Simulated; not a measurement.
The fermium ion Fm43+, 57 electrons, occupied as [Kr] 4d10 4f11 (the NIST ground configuration). Method: Dirac Kohn-Sham, relativistic LDA (MacDonald-Vosko exchange, VWN5 correlation), spin-unpolarised, spherical densities, finite nucleus; open shells fill j = l - 1/2 first; Fermi nuclear charge, rms radius 5.89 fm (estimated from 0.836 A^(1/3) + 0.57 fm); computed with a radial shooting solver on a logarithmic mesh with Libxc functionals. Some entries of the table are withheld. Estimate them.

| orbital | occ. | eigenvalue (Ry) | r(max) (bohr) | <r> (bohr) |
|---|---|---|---|---|
| 1s1/2 | 2 | -10485.68 | 0.006970 | 0.01208 |
| 2s1/2 | 2 | -2124.233 | (1) | 0.04973 |
| 2p1/2 | 2 | -2062.054 | 0.02970 | 0.03972 |
| 2p3/2 | 4 | -1639.350 | 0.03968 | 0.05103 |
| 3s1/2 | 2 | (2) | 0.1211 | 0.1296 |
| 3p1/2 | 2 | -610.3527 | 0.1113 | 0.1210 |
| 3p3/2 | 4 | -510.0270 | 0.1308 | 0.1410 |
| 3d3/2 | 4 | -464.7436 | 0.09971 | 0.1208 |
| 3d5/2 | 6 | -445.2562 | 0.1048 | 0.1265 |
| 4s1/2 | 2 | -252.2741 | 0.2654 | 0.2743 |
| 4p1/2 | 2 | (3) | 0.2600 | 0.2703 |
| 4p3/2 | 4 | (4) | 0.2950 | 0.3051 |
| 4d3/2 | 4 | -188.5706 | 0.2799 | (5) |
| 4d5/2 | 6 | -183.1956 | 0.2893 | (6) |
| 4f5/2 | 6 | (7) | 0.2369 | 0.2811 |
| 4f7/2 | 5 | (8) | 0.2408 | 0.2853 |

Answer. 
(1) 2s1/2 r(max) (bohr): 0.04277
(2) 3s1/2 eigenvalue (Ry): -639.2926
(3) 4p1/2 eigenvalue (Ry): -238.7695
(4) 4p3/2 eigenvalue (Ry): -209.8007
(5) 4d3/2 <r> (bohr): 0.2955
(6) 4d5/2 <r> (bohr): 0.3050
(7) 4f5/2 eigenvalue (Ry): -155.7015
(8) 4f7/2 eigenvalue (Ry): -154.1109

The calculation behind this took 0.1 s of wall time on one thread (processor not recorded).
